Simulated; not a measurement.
Basis sets compared for Cu(acnac)(C3H6) (C₈H₁₄CuNO). The state is a singlet with charge 0. Geometry PBE-D4/def2-SVP. The program on 4 threads of Arm Neoverse V2 on a shared host; times are rough, and most runs start from earlier orbitals.

Cartesian coordinates in Å:
```
Cu -0.293 -0.865 -0.636
O 1.018 0.341 -1.417
C 1.283 1.486 -0.899
C 2.352 2.297 -1.612
C 0.687 2.042 0.254
C -0.318 1.448 1.062
C -0.826 2.258 2.239
N -0.834 0.245 0.833
H 1.987 3.315 -1.861
H 3.248 2.421 -0.969
H 2.650 1.778 -2.541
H 1.035 3.041 0.557
H 0.016 2.633 2.855
H -1.496 1.662 2.889
H -1.387 3.147 1.885
H -1.552 -0.010 1.518
C -0.350 -2.545 -1.728
C -1.240 -2.639 -0.643
C -0.953 -3.421 0.614
H 0.639 -3.033 -1.689
H -0.711 -2.270 -2.733
H -2.308 -2.413 -0.830
H -1.349 -2.916 1.519
H -1.432 -4.425 0.571
H 0.135 -3.577 0.762
```

The 6-31G sets use Cartesian d functions.

Binding counts from free atoms (Cu doublet, O triplet, C triplet, N quartet, H doublet) in the same basis, without a counterpoise term.

| level | functions | energy (Eh) | HOMO (eV) | LUMO (eV) | binding per atom (eV) | wall time |
| --- | --- | --- | --- | --- | --- | --- |
| HF/STO-3G | 82 | -2055.2232 | -2.30 | 4.94 | – | 0.9 s |
| HF/6-31G | 147 | -2078.8895 | -7.78 | 3.49 | 3.00 | 1.9 s |
| PBE-D4/def2-SVP | 241 | -2082.4897 | -4.53 | -1.18 | 4.51 | 4.1 s |
| PBE0-D4/def2-SVP | 241 | -2082.5260 | -5.56 | -0.25 | 4.40 | 7.5 s |

(1) Estimate the rows for PBE-D4/def2-TZVP (with forces), PBE0-D4/def2-TZVP.

Answers

(1) 
```csv
level,functions,energy (Eh),HOMO (eV),LUMO (eV),binding per atom (eV),wall time
PBE-D4/def2-TZVP (with forces),439,-2083.2203,-4.74,-1.41,4.43,11 s
PBE0-D4/def2-TZVP,439,-2083.2403,-5.72,-0.45,4.33,18 s
```
